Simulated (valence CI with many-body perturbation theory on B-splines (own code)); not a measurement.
## Forbidden lines of Cn LXII

Computed by relativistic CI+MBPT: five valence electrons over a frozen Dirac-Fock core [Kr] 4d10, radial functions for each j: 7 s, 7 p, 7 d, 7 f, 4 g, 2 h, with the one-electron correlation potential Σ1 (screened to all orders), the two-electron term Σ2, the three-electron term Σ3, Breit, model QED; selected single and double excitations, second order for the rest, scaled by the run's own slope (own B-spline code, finite nucleus).

No measured spectrum was set against this ion. As an estimate, large intervals hold to a few tenths of a per cent, small ones and those within an open d or f shell to about a per cent. Among the levels kept, up to 970 cm⁻¹ of a level comes from second order outside the variational space, and about a tenth of that is noise between levels of different J, which matters for small intervals. Only levels of the ground parity were solved; by the run's estimate the other parity begins above the list, which can be wrong where configurations are misplaced. The start configuration was taken from a lighter ion of the sequence.

Lines 1 to 50 of 120 in falling wavelength, among levels below 1769600 cm⁻¹, chosen from the decays that carry over 1 % of a level's rate. Wavelengths and rates use the calculated energies. Electric multipoles are in the length gauge, E1 and E2 with the static RPA response of the core. Weak lines are less certain than strong ones. Lines between different terms over intervals too small for the method are left out, as are lines whose strength nearly cancels. Branching is blank where the lifetime is uncertain.

Levels are named by their leading jj configuration (3d3/2^4 stands for four electrons in 3d with j = 3/2), which in mixed levels can hold well under half, so a name can repeat and another be missing. Letters in brackets count levels of one name in rising energy.

```
λ vac (nm)                         Upper                         Lower  Type   A (s⁻¹)  Branch %
      1483        (4f5/2^4 4f7/2) J=13/2    (4f5/2^4 4f7/2) J=11/2 [a]    M1  3.19e+00       1.0
     771.3    (4f5/2^4 4f7/2) J=11/2 [a]     (4f5/2^4 4f7/2) J=9/2 [a]    M1  2.73e+01     100.0
     459.2         (4f5/2^4 4f7/2) J=1/2     (4f5/2^4 4f7/2) J=3/2 [a]    M1  4.02e+02      76.1
     379.6     (4f5/2^4 4f7/2) J=9/2 [b]     (4f5/2^4 4f7/2) J=7/2 [b]    M1  2.48e+02       4.8
     301.6    (4f5/2^4 4f7/2) J=11/2 [b]     (4f5/2^4 4f7/2) J=9/2 [b]    M1  2.99e+02       8.5
     290.9        (4f5/2^4 4f7/2) J=13/2        (4f5/2^4 4f7/2) J=15/2    M1  3.10e+02      99.0
     288.1      (4f5/2^3 4f7/2^2) J=21/2  (4f5/2^3 4f7/2^2) J=17/2 [a]    E2  1.46e-07          
     274.7      (4f5/2^3 4f7/2^2) J=19/2  (4f5/2^3 4f7/2^2) J=17/2 [a]    M1  5.71e+02      94.6
     229.9  (4f5/2^3 4f7/2^2) J=17/2 [b]  (4f5/2^3 4f7/2^2) J=17/2 [a]    M1  2.03e+01       2.3
     177.3     (4f5/2^4 4f7/2) J=9/2 [b]    (4f5/2^4 4f7/2) J=11/2 [a]    M1  6.09e+02      11.7
     164.8  (4f5/2^3 4f7/2^2) J=17/2 [b]  (4f5/2^3 4f7/2^2) J=15/2 [a]    M1  1.41e+01       1.6
     160.5     (4f5/2^4 4f7/2) J=9/2 [a]     (4f5/2^4 4f7/2) J=7/2 [a]    M1  3.98e+03      98.0
     144.2     (4f5/2^4 4f7/2) J=9/2 [b]     (4f5/2^4 4f7/2) J=9/2 [a]    M1  7.56e+02      14.6
     120.8    (4f5/2^4 4f7/2) J=11/2 [b]        (4f5/2^4 4f7/2) J=13/2    M1  1.97e+03      56.3
     119.0   (4f5/2^3 4f7/2^2) J=5/2 [c]   (4f5/2^3 4f7/2^2) J=3/2 [a]    M1  5.21e+03       1.4
     111.7    (4f5/2^4 4f7/2) J=11/2 [b]    (4f5/2^4 4f7/2) J=11/2 [a]    M1  9.16e+02      26.2
     109.7     (4f5/2^4 4f7/2) J=7/2 [b]     (4f5/2^4 4f7/2) J=5/2 [a]    M1  9.42e+03      28.7
     101.2  (4f5/2^3 4f7/2^2) J=15/2 [c]  (4f5/2^3 4f7/2^2) J=15/2 [a]    M1  2.25e+03       1.3
     97.55    (4f5/2^4 4f7/2) J=11/2 [b]     (4f5/2^4 4f7/2) J=9/2 [a]    M1  3.12e+02       8.9
     94.95     (4f5/2^4 4f7/2) J=7/2 [b]     (4f5/2^4 4f7/2) J=7/2 [a]    M1  5.42e+03      16.5
     79.08     (4f5/2^4 4f7/2) J=5/2 [b]     (4f5/2^4 4f7/2) J=3/2 [a]    M1  5.07e+03       6.1
     78.67     (4f5/2^4 4f7/2) J=3/2 [b]         (4f5/2^4 4f7/2) J=1/2    M1  4.60e+02       2.9
     75.95     (4f5/2^4 4f7/2) J=9/2 [b]     (4f5/2^4 4f7/2) J=7/2 [a]    M1  3.56e+03      68.7
     73.92     (4f5/2^4 4f7/2) J=5/2 [b]     (4f5/2^4 4f7/2) J=5/2 [a]    M1  4.94e+03       6.0
     73.54     (4f5/2^4 4f7/2) J=7/2 [c]     (4f5/2^4 4f7/2) J=5/2 [b]    M1  4.57e+03      11.7
     67.16     (4f5/2^4 4f7/2) J=3/2 [b]     (4f5/2^4 4f7/2) J=3/2 [a]    M1  9.65e+02       6.1
     66.92     (4f5/2^4 4f7/2) J=5/2 [b]     (4f5/2^4 4f7/2) J=7/2 [a]    M1  3.93e+03       4.8
     65.05     (4f5/2^4 4f7/2) J=7/2 [c]     (4f5/2^4 4f7/2) J=9/2 [b]    M1  2.26e+03       5.8
     63.40     (4f5/2^4 4f7/2) J=3/2 [b]     (4f5/2^4 4f7/2) J=5/2 [a]    M1  9.74e+02       6.2
     55.53     (4f5/2^4 4f7/2) J=7/2 [c]     (4f5/2^4 4f7/2) J=7/2 [b]    M1  1.06e+03       2.7
     47.39  (4f5/2^3 4f7/2^2) J=13/2 [a]    (4f5/2^4 4f7/2) J=11/2 [b]    M1  1.37e+04       1.7
     44.83     (4f5/2^4 4f7/2) J=7/2 [c]     (4f5/2^4 4f7/2) J=9/2 [a]    M1  4.37e+03      11.2
     43.66   (4f5/2^3 4f7/2^2) J=7/2 [a]     (4f5/2^4 4f7/2) J=9/2 [b]    M1  2.05e+04       1.4
     42.29  (4f5/2^3 4f7/2^2) J=11/2 [a]     (4f5/2^4 4f7/2) J=9/2 [b]    M1  3.53e+04       3.8
     41.61   (4f5/2^3 4f7/2^2) J=9/2 [b]    (4f5/2^4 4f7/2) J=11/2 [b]    M1  3.26e+04       4.4
     41.51   (4f5/2^3 4f7/2^2) J=5/2 [b]     (4f5/2^4 4f7/2) J=5/2 [b]    M1  5.51e+04       4.6
     41.07   (4f5/2^3 4f7/2^2) J=3/2 [b]     (4f5/2^4 4f7/2) J=3/2 [b]    M1  8.14e+04      13.6
     39.16   (4f5/2^3 4f7/2^2) J=7/2 [a]     (4f5/2^4 4f7/2) J=7/2 [b]    M1  1.17e+05       7.7
     37.60   (4f5/2^3 4f7/2^2) J=3/2 [b]     (4f5/2^4 4f7/2) J=5/2 [b]    M1  9.74e+04      16.3
     36.94   (4f5/2^3 4f7/2^2) J=7/2 [b]     (4f5/2^4 4f7/2) J=9/2 [b]    M1  1.42e+04       2.1
     36.86     (4f5/2^4 4f7/2) J=7/2 [c]     (4f5/2^4 4f7/2) J=5/2 [a]    M1  2.24e+03       5.7
     36.57   (4f5/2^3 4f7/2^2) J=9/2 [b]     (4f5/2^4 4f7/2) J=9/2 [b]    M1  2.37e+05      32.3
     36.33   (4f5/2^3 4f7/2^2) J=9/2 [a]     (4f5/2^4 4f7/2) J=9/2 [a]    M1  1.31e+05       7.2
     36.07   (4f5/2^3 4f7/2^2) J=9/2 [d]    (4f5/2^4 4f7/2) J=11/2 [b]    M1  5.57e+04       7.3
     35.98  (4f5/2^3 4f7/2^2) J=15/2 [a]        (4f5/2^4 4f7/2) J=13/2    M1  1.01e+05      11.3
     35.94  (4f5/2^3 4f7/2^2) J=11/2 [c]    (4f5/2^4 4f7/2) J=11/2 [b]    M1  4.53e+05      62.2
     35.09   (4f5/2^3 4f7/2^2) J=5/2 [b]     (4f5/2^4 4f7/2) J=7/2 [b]    M1  1.23e+05      10.2
     35.04     (4f5/2^4 4f7/2) J=7/2 [c]     (4f5/2^4 4f7/2) J=7/2 [a]    M1  1.49e+03       3.8
     34.95  (4f5/2^3 4f7/2^2) J=11/2 [a]        (4f5/2^4 4f7/2) J=13/2    M1  1.29e+04       1.4
     34.81   (4f5/2^3 4f7/2^2) J=9/2 [c]     (4f5/2^4 4f7/2) J=9/2 [b]    M1  1.87e+04       3.7
```

Time and hardware: the run behind this took 4.9 min on one thread of Intel Xeon at 2.3 GHz. The host was shared with other jobs.
